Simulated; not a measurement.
A structure relaxed at PBE0-D4/def2-TZVP, charge 0, multiplicity 1:

```xyz
10

N    -1.425   -0.236    0.715
Si   -0.007    0.622    0.340
Br   -0.297    2.390   -1.005
C     1.142   -0.589   -0.540
F     0.419   -1.292   -1.501
H    -2.154    0.187    1.267
H    -1.808   -0.851    0.013
H     0.604    1.164    1.574
H     1.550   -1.313    0.174
H     1.976   -0.084   -1.036
```

(1) Give its formula and SMILES.

(2) Summarise the bond lengths by kind.

Answers

(1) CH5BrFNSi, `N[SiH](Br)CF`.

(2) 1 × N–Si 1.699 Å; 2 × H–N 1.007 to 1.009 Å; 1 × Br–Si 2.241 Å; 1 × C–Si 1.888 Å; 1 × H–Si 1.480 Å; 1 × C–F 1.393 Å; 2 × C–H 1.093 to 1.096 Å.

Results of the Gaussian-basis code of the program.

Wall-clock time of a run on this molecule (10 atoms): PBE0-D4/def2-TZVP relaxation, 30 s. It ran on 4 threads of Arm Neoverse V2. The host was shared, and the program was a development build.
